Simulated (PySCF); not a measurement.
CH₆ClInO, neutral, multiplicity 1. Atoms are numbered in the order given.

```xyz
10

In     0.7249    -0.2117    -0.2632
H      2.0920     0.7726     0.0503
H      0.2588    -1.2724    -1.5343
Cl    -0.5116    -0.6963     1.7779
C     -2.0658     1.2368    -1.3748
O     -1.0506     1.3222    -0.3907
H     -2.4820     0.2186    -1.4504
H     -1.6185     1.5077    -2.3401
H     -2.8765     1.9484    -1.1545
H     -1.3979     1.0383     0.4777
```
Charge 0, spin multiplicity 1.

The structure is a stationary point at PBE0-D3(BJ)/def2-SVP. The def2 effective core potentials stand for the cores of In; spin–orbit coupling is left out.

The numbers are results of M06-2X/def2-TZVP (PySCF), not measurements.

ESP charges are fitted to the potential on shells at 1.4 to 2.0 van der Waals radii. Atomic charges (e):

```csv
atom,Mulliken,ESP fit
In1,0.55,0.72
H2,-0.08,-0.20
H3,-0.08,-0.21
Cl4,-0.50,-0.45
C5,-0.24,-0.07
O6,-0.48,-0.45
H7,0.16,0.07
H8,0.16,0.12
H9,0.15,0.10
H10,0.36,0.38
```
